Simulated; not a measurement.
Molecule: 2,3,3,3-tetrafluoropropene, C$_{3}$H$_{2}$F$_{4}$ (charge 0, singlet). SMILES: C=C(F)C(F)(F)F

Atoms: C1, C2, F3, C4, F5, F6, F7, H8, H9. Bonds: C1-C2, C1-H8, C1-H9, C2-F3, C2-C4, C4-F5, C4-F6, C4-F7.

Optimised bond lengths (Å) and angles (degrees) at several levels: SVWN5/def2-TZVP with the program; PBE/def2-TZVP with the program; B3LYP-D3(BJ)/def2-TZVP with the program.

| coordinate | SVWN5/def2-TZVP | PBE/def2-TZVP | B3LYP-D3(BJ)/def2-TZVP |
|---|---|---|---|
| C1-C2 | 1.317 | 1.327 | 1.316 |
| C1-H8 | 1.090 | 1.087 | 1.078 |
| C1-H9 | 1.092 | 1.089 | 1.080 |
| C2-F3 | 1.327 | 1.348 | 1.341 |
| C2-C4 | 1.495 | 1.513 | 1.507 |
| C4-F6 | 1.336 | 1.356 | 1.345 |
| C2-C1-H8 | 119.4 | 120.0 | 120.1 |
| C2-C1-H9 | 120.6 | 120.5 | 120.5 |
